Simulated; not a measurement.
A set of 12 reactions (ligand exchange), with CCSD(T)/CBS values in kJ/mol:

| reaction | ΔE |
| --- | --- |
| `[AlH2][CH2]CI` + `N[Si]1(Cl)CO1` → `[AlH2][NH][Si]1(Cl)CO1` + `CCI` | -117.3 |
| `[NH2][GeH2][O][SiH](N)Cl` + `FCS` → `[NH2][GeH2][S]CF` + `N[SiH](O)Cl` | 4.4 |
| `BN=C` + `CC=N` → `BN=CC` + `C=N` | -1.8 |
| `C=CS[Si](Cl)(Cl)Cl` + `O[Si](F)(F)F` → `F[Si](F)(F)O[Si](Cl)(Cl)Cl` + `C=CS` | -61.6 |
| `FB[O][InH2]` + `CC[SeH]` → `CC[Se]BF` + `[OH][InH2]` | 95.3 |
| `[CH3][AlH][SiH2]Br` + `N[SiH3]` → `[SiH3]N[SiH2]Br` + `[CH3][AlH2]` | -59.1 |
| `C#C[SiH2]F` + `[NH2][AlH2]` → `F[SiH2][NH][AlH2]` + `C#C` | -38.6 |
| `[SiH3]OC[SiH2]S` + `OBN[SiH3]` → `OBN([SiH3])[SiH3]` + `OC[SiH2]S` | 38.6 |
| `[OH][GeH2][GeH3]` + `C[SiH2]N` → `C[SiH2][NH][GeH3]` + `[OH][GeH3]` | 17.6 |
| `BN([SiH3])[CH2][AlH2]` + H–F → `[F][AlH2]` + `BN(C)[SiH3]` | -177.1 |
| `CCC[SiH2]O` + `N[SiH](O)F` → `O[SiH2]N[SiH](O)F` + `CCC` | -82.5 |
| `[SiH3][NH][GeH3]` + `CO[SiH2]N` → `CO[SiH2][NH][GeH3]` + `N[SiH3]` | 2.0 |

Gas-phase electronic energies from the program, PBE0-D4/def2-TZVP geometries. CCSD(T)/CBS is the MP2 limit (def2-TZVPP, def2-QZVPP) plus CCSD(T) − MP2 in def2-TZVPP, frozen cores. This one scheme is used for every species. DFT in def2-TZVPP. B3LYP here is the variant with VWN-RPA as its local correlation; programs differ in this. Elements past krypton have def2 core potentials. For Br, Ge, I, In, Se outer-core shells are correlated without core-valence functions, which leaves a few kJ/mol of doubt a bond. Scalar relativity is left out up to krypton. Each species was taken in one conformer, which may not be the lowest. Close contacts that the SMILES don't draw, and that count in the energies: Br···Al 2.67 Å in `[CH3][AlH][SiH2]Br`; H···Al 1.95 Å in `BN([SiH3])[CH2][AlH2]`.

(1) Give the mean, mean absolute and largest difference (level minus CCSD(T)/CBS, kJ/mol) for: PBE-D4, r2SCAN-D4, PBE0-D4, PBE, r2SCAN, B3LYP, MP2/def2-TZVPP, SCS-MP2/def2-TZVPP, CCSD/def2-TZVPP, CCSD(T)/def2-TZVPP, MP2/def2-QZVPP, SCS-MP2/def2-QZVPP, MP2/CBS(def2), CCSD/CBS(def2). (Estimate.)

The largest T1 diagnostic in the set is 0.017, for `[OH][InH2]` (customary mark 0.02).

CCSD(T)/CBS is a level of theory with its own doubt, and the functionals carry their triple-zeta basis error, so these figures describe this set and don't rank the functionals.

## Answers

(1) The program gave:
| level | mean | mean absolute | largest |
| --- | --- | --- | --- |
| PBE-D4 | 6.0 | 10.0 | 25.7 |
| r2SCAN-D4 | 2.1 | 3.2 | 10.3 |
| PBE0-D4 | 3.9 | 6.2 | 16.8 |
| PBE | 5.7 | 9.7 | 26.8 |
| r2SCAN | 2.0 | 3.5 | 10.7 |
| B3LYP | 0.0 | 5.9 | -18.4 |
| MP2/def2-TZVPP | -1.4 | 2.6 | -6.5 |
| SCS-MP2/def2-TZVPP | -2.5 | 5.0 | -10.6 |
| CCSD/def2-TZVPP | -1.4 | 3.8 | -10.8 |
| CCSD(T)/def2-TZVPP | -0.3 | 1.8 | 4.5 |
| MP2/def2-QZVPP | -1.4 | 2.6 | -7.8 |
| SCS-MP2/def2-QZVPP | -2.6 | 4.5 | -12.1 |
| MP2/CBS(def2) | -1.0 | 2.7 | 9.1 |
| CCSD/CBS(def2) | -1.0 | 2.2 | -6.8 |

Wall-clock times of runs on species here (2 to 15 atoms): PBE-D4/def2-TZVPP single point (47 runs), 0.2 to 15 s each on 2 to 4 threads, plus one NVIDIA H100 GPU for 5 of the runs; r2SCAN-D4/def2-TZVPP single point (47 runs), 0.5 to 17 s each on 2 to 4 threads, plus one NVIDIA H100 GPU for 5 of the runs; PBE0-D4/def2-TZVP relaxation (47 runs), 0.76 s to 2.6 min each on 2 to 4 threads, plus one NVIDIA H100 GPU for 7 of the runs; PBE0-D4/def2-TZVP vibrational analysis (33 runs), 1.2 s to 4.9 min each on 2 to 4 threads, plus one NVIDIA H100 GPU for one of the runs. They ran on various AMD EPYC, Arm Neoverse and Intel Xeon processors (where recorded). Some hosts and some GPUs were shared, so the times are rough. The program was a development build.
